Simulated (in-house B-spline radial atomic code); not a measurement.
BP86 excitations of Rf III (Rf2+)

Method: BP86. Computed with a B-spline radial code for spherical atoms: linear response of the closed shell [Rn] 5f14 7s2 with the functional's adiabatic kernel; scalar-relativistic (spin-free one-electron X2C), finite nucleus, no spin-orbit coupling, no double excitations, S, P, D and F terms only; shells from n = 5 respond. Only terms of natural parity with L up to 3 were computed.

Spin-orbit coupling is strong here, so these LS terms don't match observed levels.

Command:
```bash
python run_td.py task.json out
```
Settings (radii: box in bohr, nucleus in fm):
```
Z                        104
electrons                102
configuration            [Rn] 5f14 7s2
hamiltonian              x2c
method                   b88,p86
box_radius               29.48
rms_radius               5.95324
intervals                72
```

Run time, properties included: 2 s on 1 thread of Intel(R) Xeon(R) Platinum 8559C (Emerald Rapids) (shared host).

The lowest states, in the order of their Tamm-Dancoff energies; the method's threshold (minus the highest occupied level) is 20.432 eV. Labels give the largest channel, * marks a mixed state, and oscillator strengths are full-response dipole values. Semilocal kernels can invert the small singlet-triplet splittings of Rydberg terms. Energies in eV:

| state | full response | Tamm-Dancoff | oscillator strength |
| --- | --- | --- | --- |
| 7s → 6d 3D | ? | ? | - |
| 7s → 6d 1D | 2.476 | 2.541 | - |
| 7s → 7p 3P | 6.580 | 6.646 | - |
| 7s → 7p 1P | 8.234 | 8.396 | 2.2 |
| 7s → 8s 3S | 12.605 | 12.610 | - |
| 7s → 8s 1S | 12.856 | 12.875 | - |
| 7s → 7d 1D | ? | ? | - |
| 7s → 7d 3D | 13.811 | 13.819 | - |
| 7s → 8p 3P | 14.803 | 14.808 | - |
| 7s → 8p 1P | 14.906 | 14.923 | 0.0213 |

(1) Where does 7s → 7d 1D lie?

(2) Where does 7s → 6d 3D lie?

(3) How large is the singlet-triplet splitting of 7s → 6d (D terms) in Tamm-Dancoff?

(4) What polarisabilities and dispersion coefficient does the method give?

## Answers

(1) At 13.697 eV in full response, 13.710 eV in Tamm-Dancoff.

(2) At 0.980 eV in full response, 1.295 eV in Tamm-Dancoff.

(3) 1.25 eV, from the unrounded values.

(4) Dipole 29.04 bohr³, quadrupole 433.3 bohr⁵, C6 252.6 hartree·bohr⁶ for two such species.
